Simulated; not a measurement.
Values are calculated unless marked as measured or tabulated.
Trend from Hf4+ to Rn4+: ionisation energy by Delta-SCF between NIST ground configurations, and size. Code: a radial shooting solver on a logarithmic mesh with Libxc functionals. Model: scalar-relativistic Kohn-Sham, BLYP, spin-polarised, spherical densities, point nucleus; open shells are filled with parallel spins first (spin-orbit coupling, left out, can overturn this in heavy ions).

species	configuration	IE (eV)	NIST (eV)	kind	-e(HOMO) (eV)	outermost	<r> outermost (bohr)
Hf4+	[Xe] 4f14	69.274	68.37	semi-emp.	57.714 (4f)	5p	1.31
Ta4+	[Xe] 4f14 5d1	47.777	48.27	semi-emp.	41.525 (5d)	5d	1.74
W4+	[Xe] 4f14 5d2	50.631	51.6	semi-emp.	44.151 (5d)	5d	1.67
Re4+	[Xe] 4f14 5d3	53.419	52	theory	46.718 (5d)	5d	1.60
Os4+	[Xe] 4f14 5d4	56.155	55	theory	49.239 (5d)	5d	1.54
Ir4+	[Xe] 4f14 5d5	58.848	57	theory	51.723 (5d)	5d	1.48
Pt4+	[Xe] 4f14 5d6	57.929	56	theory	50.874 (5d)	5d	1.44
Au4+	[Xe] 4f14 5d7	60.839	60	theory	53.585 (5d)	5d	1.39
Hg4+	[Xe] 4f14 5d8	63.733	61.2	exp.	56.262 (5d)	5d	1.35
Tl4+	[Xe] 4f14 5d9	66.585	62.6	exp.	58.896 (5d)	5d	1.30
Pb4+	[Xe] 4f14 5d10	69.393	68.8	semi-emp.	61.487 (5d)	5d	1.26
Bi4+	[Xe] 4f14 5d10 6s1	56.961	54.86	exp.	51.480 (6s)	6s	1.95
Po4+	[Hg]	59.498	57	theory	53.896 (6s)	6s	1.89
At4+	[Hg] 6p1	47.409	50.390	semi-emp.	42.495 (6p)	6p	2.18
Rn4+	[Hg] 6p2	50.531	53	theory	45.375 (6p)	6p	2.09

Reference values: NIST Atomic Spectra Database (exp. = measured, semi-emp. = semi-empirical, theory = theoretical value adopted there). Open shells are spherical and high-spin; term and fine-structure splittings are not resolved. Spin-orbit splitting is averaged out at the scalar-relativistic level.

Run times: 30 timed runs behind this took 0.35 to 0.42 s of wall time each (median 0.39 s), on one thread (processor not recorded).
